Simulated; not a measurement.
Consider the substitution at a C–Ge bond: `N#[C][GeH]([Cl])[Cl]` + `C=N` → `C=NC#N` + `[Cl][GeH2][Cl]`.

Computed with an electronic-structure code on PBE0-D4/def2-TZVP structures; ΔE is electronic, products minus reactants. CBS: MP2 limit from def2 TZ/QZ plus the TZ coupled-cluster correction, frozen cores. This one scheme is used for every species. Functionals use def2-TZVPP. HSE06 is defined as in plane-wave codes. For Ge outer-core shells are correlated without core-valence functions, which leaves a few kJ/mol of doubt a bond. Scalar relativity is left out up to krypton.

```json
{"level": "BLYP-D4", "ΔE (kJ/mol)": "30.6", "difference from CCSD(T)/CBS": "-22.0"}
{"level": "B97M-V", "ΔE (kJ/mol)": "30.1", "difference from CCSD(T)/CBS": "-22.5"}
{"level": "HSE06-D4", "ΔE (kJ/mol)": "30.7", "difference from CCSD(T)/CBS": "-21.9"}
{"level": "PBE-QIDH", "ΔE (kJ/mol)": "42.6", "difference from CCSD(T)/CBS": "-10.0"}
{"level": "r2SCAN", "ΔE (kJ/mol)": "28.9", "difference from CCSD(T)/CBS": "-23.7"}
{"level": "RPA@PBE/def2-TZVPP", "ΔE (kJ/mol)": "59.3", "difference from CCSD(T)/CBS": "6.7"}
{"level": "CCSD/def2-SVP", "ΔE (kJ/mol)": "46.3", "difference from CCSD(T)/CBS": "-6.3"}
{"level": "CCSD/def2-TZVPP", "ΔE (kJ/mol)": "56.9", "difference from CCSD(T)/CBS": "4.3"}
{"level": "HF/def2-QZVPP", "ΔE (kJ/mol)": "44.6", "difference from CCSD(T)/CBS": "-8.0"}
{"level": "MP2/CBS(def2)", "ΔE (kJ/mol)": "54.3", "difference from CCSD(T)/CBS": "1.7"}
{"level": "CCSD(T)/CBS", "ΔE (kJ/mol)": "52.6", "difference from CCSD(T)/CBS": "0"}
```

Largest T1 diagnostic among the species: 0.016.

From PBE to PBE0 (25 % exact exchange), in def2-TZVPP and without D4, ΔE moves by +6.2 kJ/mol. Leaving LDA and LC-ωPBE aside and taking each functional with its dispersion term where it has one, the values, not all of them listed here, spread over 22.3 kJ/mol, from PBE-D4 to ωB97M-V. LDA lies −12.9 kJ/mol from PBE without D4. In def2-TZVPP, CCSD(T) changes the Hartree–Fock value by +10.2 kJ/mol (the triples alone add −1.1 kJ/mol) and MP2 changes it by +11.8 kJ/mol.

CCSD(T)/CBS has its own doubt, a few kJ/mol and more with outer-core shells, so smaller differences from it don't rank the levels.

Wall-clock times of runs on species here (5 to 6 atoms): BLYP-D4/def2-TZVPP single point (4 runs), 0.6 to 1.5 s each on 2 to 4 threads; LC-wPBE/def2-TZVPP single point (2 runs), 0.9 to 1.4 s each on 2 to 4 threads; HSE06-D4/def2-TZVPP single point, 2.4 s on 2 threads; wB97M-V/def2-TZVPP single point (4 runs), 3.2 to 8.5 s each on 2 to 4 threads; CCSD(T)/def2-TZVPP single point (4 runs), 2.5 to 27 s each on 2 to 4 threads; PBE0-D4/def2-TZVP vibrational analysis (4 runs), 11 to 42 s each on 2 to 4 threads. They ran on AMD EPYC 9R45 or Arm Neoverse V2 (where recorded). Some hosts were shared with other jobs. The program was a development build.
